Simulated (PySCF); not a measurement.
## Computed structure and properties of [Eu(mal)]+

System: [Eu(mal)]+ (singlet in the valence; each metal's 4f electrons, 7 of them, lie in its core potential, out of spins and levels); start: template (C2v). Method: PySCF 2.14.0, RKS PBE0, Eu lcecp-0-SVP with ECP53, O def2-SVP, C def2-SVP, H def2-SVP; non-relativistic Hamiltonian with scalar-relativistic core potentials where named; density fitting; no spin-orbit coupling.

Input of the relaxation:

```python
mol = gto.M(atom='''
Eu     0.00000     0.00000    -0.97981
O      1.40000    -0.00000     1.26429
O     -1.40000     0.00000     1.26429
C      1.24000    -0.00000     2.52429
C     -1.24000     0.00000     2.52429
C      0.00000     0.00000     3.18429
H      2.17000    -0.00000     3.12429
H     -2.17000     0.00000     3.12429
H      0.00000     0.00000     4.26429''',
    basis={'Eu': 'lcecp-0-SVP', 'O': 'def2-SVP', 'C': 'def2-SVP', 'H': 'def2-SVP'},
    ecp={'Eu': 'lcecp-0-SVP'},
    charge=1, spin=0)
mf = dft.RKS(mol, xc='PBE0')
mf.grids.atom_grid = (50, 194)  # f atoms: unpruned, at least (60, 302)
mf = mf.density_fit()  # fitting sets: Eu AutoAux, O def2-universal-JKFIT, C def2-universal-JKFIT, H def2-universal-JKFIT
mf.conv_tol = 1e-08; mf.max_cycle = 55
mf.kernel(dm0)  # dm0: converged density of the start geometry
# quasi-Newton relaxation in Cartesian coordinates to a largest gradient under 0.00045 Eh/bohr, steps kept in the point group
```

Run from Python with OMP_NUM_THREADS=2; the lines above give its settings. Where DIIS fails, smearing, a level shift and second-order steps follow.
It took 38 s on 2 threads of Arm Neoverse V1, on a shared host, from the converged density of the start.

Course of the relaxation:

```json
{"step": "0", "energy above end (eV)": "1.0514", "largest force component within the symmetry (eV/Å)": "3.630"}
{"step": "1", "energy above end (eV)": "0.6265", "largest force component within the symmetry (eV/Å)": "3.174"}
{"step": "2", "energy above end (eV)": "0.0167", "largest force component within the symmetry (eV/Å)": "0.323"}
{"step": "3", "energy above end (eV)": "0.0022", "largest force component within the symmetry (eV/Å)": "0.236"}
{"step": "4", "energy above end (eV)": "0.0002", "largest force component within the symmetry (eV/Å)": "0.052"}
{"step": "5", "energy above end (eV)": "0.0001", "largest force component within the symmetry (eV/Å)": "0.026"}
{"step": "6", "energy above end (eV)": "0.0000", "largest force component within the symmetry (eV/Å)": "0.010"}
```

Relaxed geometry (C2v):

```xyz
9

Eu    0.0000    0.0000   -0.5844
O     1.3977    0.0000    1.2076
O    -1.3977    0.0000    1.2076
C     1.2327    0.0000    2.4691
C    -1.2327    0.0000    2.4691
C     0.0000    0.0000    3.1311
H     2.1495    0.0000    3.0863
H    -2.1495    0.0000    3.0863
H     0.0000    0.0000    4.2217
```

```json
{"contact": "Eu1–O2 (mal)", "Å": "2.273"}
```

On the finer grid (75, 302):

```
HOMO                                                          : not given (4f levels lie in the core)
LUMO                                                          : not given (4f levels lie in the core)
Dipole about the centre of mass                               : 3.82 D
Set of Mulliken populations of Eu1 outside the core potential : s 2.10, p 6.06, d 0.47, f 0.03
D3(BJ) dispersion energy (not in the energies)                : -0.195 eV
```

```tsv
atom	Mulliken (e)	Löwdin (e)	spin (e)
Eu1	1.34	1.16	0.00
O2	-0.46	-0.25	0.00
O3	-0.46	-0.25	0.00
C4	0.27	0.18	0.00
C5	0.27	0.18	0.00
C6	-0.20	-0.17	0.00
H7	0.08	0.05	0.00
H8	0.08	0.05	0.00
H9	0.08	0.06	0.00
```

The 4f levels lie in the core potential and are missing. Their spin isn't counted.

On the grid (50, 194), as all that follows. Harmonic modes: a minimum; lowest 120 cm⁻¹ (negative: unstable), highest 3251 cm⁻¹, zero-point energy 1.563 eV.

Taking off one mal (charge -1, singlet; the rest: singlet) in vacuum, both parts rigid, costs 14.22 eV; the small basis without counterpoise inflates it. Most of it is the attraction of opposite charges; other ways to part are cheaper, and one spin state was tried for the rest.

Rigid scan of mal along the line from its metal:

(distance to the donors' midpoint (Å), energy (eV)): (1.49, 0.921), (1.59, 0.375), (1.69, 0.086), (1.79, 0.000), (1.89, 0.071), (1.99, 0.258), (2.19, 0.854), (2.49, 1.986), (2.89, 3.473), (3.39, 4.963)

One start shape was tried, so this needn't be the lowest isomer.

An lcecp potential fixes the number of 4f electrons, so in runs with it no electron can move into or out of that shell.
